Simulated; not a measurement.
Consider the ligand exchange at the In–C bond: `C[CH](F)[InH2]` + H–F → `[F][InH2]` + `CCF`.

Computed with an electronic-structure code on PBE0-D4/def2-TZVP structures; ΔE is electronic, products minus reactants. CCSD(T)/CBS is the MP2 limit (def2-TZVPP, def2-QZVPP) plus CCSD(T) − MP2 in def2-TZVPP, frozen cores. This one scheme is used for every species. Functionals use def2-TZVPP. B3LYP here is the variant with VWN-RPA as its local correlation; programs differ in this. HSE06 is defined as in plane-wave codes. def2 core potentials past Kr. For In outer-core shells are correlated without core-valence functions, which leaves a few kJ/mol of doubt a bond.

```
             level  ΔE (kJ/mol)  difference from CCSD(T)/CBS
       LDA (SPW92)       -114.4                          7.2
            PBE-D4       -121.5                          0.1
         revPBE-D4       -120.1                          1.5
           BLYP-D4       -129.7                         -8.1
         r2SCAN-D4       -132.1                        -10.5
           PBE0-D4       -121.5                          0.1
          B3LYP-D4       -129.9                         -8.3
        r2SCANh-D4       -130.7                         -9.1
        r2SCAN0-D4       -129.0                         -7.4
          HSE06-D4       -121.1                          0.5
      CAM-B3LYP-D4       -135.1                        -13.5
           ωB97X-V       -131.9                        -10.3
            B2PLYP       -133.5                        -11.9
          PBE-QIDH       -123.9                         -2.3
               PBE       -126.6                         -5.0
            revPBE       -129.5                         -7.9
              BLYP       -139.8                        -18.2
            r2SCAN       -133.4                        -11.8
              PBE0       -126.0                         -4.4
             B3LYP       -138.1                        -16.5
           r2SCANh       -132.1                        -10.5
           r2SCAN0       -130.6                         -9.0
             HSE06       -125.5                         -3.9
             BHLYP       -141.5                        -19.9
         CAM-B3LYP       -139.9                        -18.3
           LC-ωPBE       -134.7                        -13.1
RPA@PBE/def2-TZVPP       -118.3                          3.3
       HF/def2-SVP       -153.3                        -31.7
      MP2/def2-SVP       -136.5                        -14.9
     CCSD/def2-SVP       -136.1                        -14.5
  CCSD(T)/def2-SVP       -133.3                        -11.7
     HF/def2-TZVPP       -151.5                        -29.9
    MP2/def2-TZVPP       -117.3                          4.3
SCS-MP2/def2-TZVPP       -125.1                         -3.5
   CCSD/def2-TZVPP       -122.2                         -0.6
CCSD(T)/def2-TZVPP       -118.8                          2.8
     HF/def2-QZVPP       -154.0                        -32.4
SCS-MP2/def2-QZVPP       -127.4                         -5.8
      HF/CBS(def2)       -154.3                        -32.7
    CCSD/CBS(def2)       -124.9                         -3.3
       CCSD(T)/CBS       -121.6                            0
```

Largest T1 diagnostic among the species: 0.016.

At CCSD(T), def2-SVP lies −11.7 kJ/mol from the extrapolated value and def2-TZVPP +2.8 kJ/mol. In def2-TZVPP, CCSD(T) changes the Hartree–Fock value by +32.6 kJ/mol (the triples alone add +3.3 kJ/mol) and MP2 changes it by +34.2 kJ/mol.

CCSD(T)/CBS has its own doubt, a few kJ/mol and more with outer-core shells, so smaller differences from it don't rank the levels.

Wall times of runs on species here (2 to 10 atoms): CCSD(T)/def2-SVP single point (4 runs), 0.15 to 11 s each; PBE-D4/def2-TZVPP single point (4 runs), 0.2 to 4 s each; B3LYP-D4/def2-TZVPP single point (4 runs), 0.25 to 7.5 s each; r2SCAN-D4/def2-TZVPP single point (4 runs), 0.5 to 8 s each; PBE0-D4/def2-TZVP relaxation (4 runs), 0.76 to 98 s each; PBE0-D4/def2-TZVP vibrational analysis (4 runs), 1.2 s to 3.6 min each. They ran on 2 threads of Arm Neoverse V1 (where recorded). Some hosts were shared, and the program was a development build.
